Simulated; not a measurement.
A run on CH6AlClSi (`[SiH3][CH2][AlH][Cl]`) with other settings.

```yaml
crystal:
  periodic: [false, false, false]
  atoms:
    - {symbol: Si, position_ang: [-0.850819, 1.172208, 0.163221]}
    - {symbol: C, position_ang: [-0.052129, -0.438134, 0.676844]}
    - {symbol: Al, position_ang: [1.246232, -1.112348, -0.589131]}
    - {symbol: Cl, position_ang: [0.540439, -2.212019, -2.234703]}
    - {symbol: H, position_ang: [-1.619534, 0.984985, -1.096479]}
    - {symbol: H, position_ang: [-1.772001, 1.700357, 1.205662]}
    - {symbol: H, position_ang: [0.195663, 2.202926, -0.090157]}
    - {symbol: H, position_ang: [0.439284, -0.285583, 1.644543]}
    - {symbol: H, position_ang: [-0.846666, -1.180900, 0.809387]}
    - {symbol: H, position_ang: [2.802629, -0.882692, -0.486284]}
basis:
  gaussian: {orbitals: pcseg-2, fitting: {mean_field: def2-universal-jkfit}}
hamiltonian: {xc: {name: B2PLYP}}
scf: {lower_state_search: full}
output: {forces: true}
```

```sh
$ dft run in.yaml --threads 2 --pin off --events-out ev --progress --plain --max-ram 4352MiB
```

It prints (some lines left out):

```
Functional definition: B2PLYP
567 factors; integrals over basis functions are off by at most 1.3e0 eV
mean field evaluation 1: about -28114.7741 eV, gradient 4.5e1 eV
mean field evaluation 2: about -28114.7737 eV, gradient 4.5e1 eV
mean field evaluation 4: about -28119.3541 eV, gradient 3.5e0 eV
mean field evaluation 8: about -28119.3872 eV, gradient 4.2e-2 eV
mean field evaluation 16: about -28119.3872 eV, gradient 5.8e-6 eV
mean field -28119.38715773 eV, -1033.3684180413 hartree, gradient 5.8e-6 eV, S^2 0.000000; 0 other end points of the search recorded, 0 dependent functions left out
16 core orbitals not correlated: weight in the atoms' cores, before any rotation towards them, 1.000 or more for the frozen orbitals, at most 0.000 for the correlated occupied ones
reference -28119.38737628 eV, -1033.3684260728 hartree; 12, 12 occupied and 188, 188 virtual orbitals, 567 factors
second order -18.24643995 eV of doubles, -0.00000000 eV of singles
Total energy: -28124.31391506 eV, -1033.5494730339 hartree
Atom 0 at    -0.850819     1.172208     0.163221 Å, force    -0.144963     0.227301    -0.022167 eV/Å
Atom 1 at    -0.052129    -0.438134     0.676844 Å, force    -0.009944    -0.054328     0.081284 eV/Å
Atom 2 at     1.246232    -1.112348    -0.589131 Å, force     0.173071    -0.060207    -0.025088 eV/Å
Atom 3 at     0.540439    -2.212019    -2.234703 Å, force     0.021703     0.015650     0.020819 eV/Å
Atom 4 at    -1.619534     0.984985    -1.096479 Å, force     0.092419     0.022004     0.148993 eV/Å
Atom 5 at    -1.772001     1.700357     1.205662 Å, force     0.109142    -0.059738    -0.128257 eV/Å
Atom 6 at     0.195663     2.202926    -0.090157 Å, force    -0.116917    -0.123902     0.028255 eV/Å
Atom 7 at     0.439284    -0.285583     1.644543 Å, force    -0.064440    -0.028801    -0.097945 eV/Å
Atom 8 at    -0.846666    -1.180900     0.809387 Å, force     0.091329     0.080251     0.006864 eV/Å
Atom 9 at     2.802629    -0.882692    -0.486284 Å, force    -0.151401    -0.018230    -0.012760 eV/Å
Dipole moment:     0.039034     0.061298     0.398728 e Å
```

Run time 18 s (2 threads of an Intel Xeon Platinum 8259CL on a shared host); peak host memory 0.58 GiB.
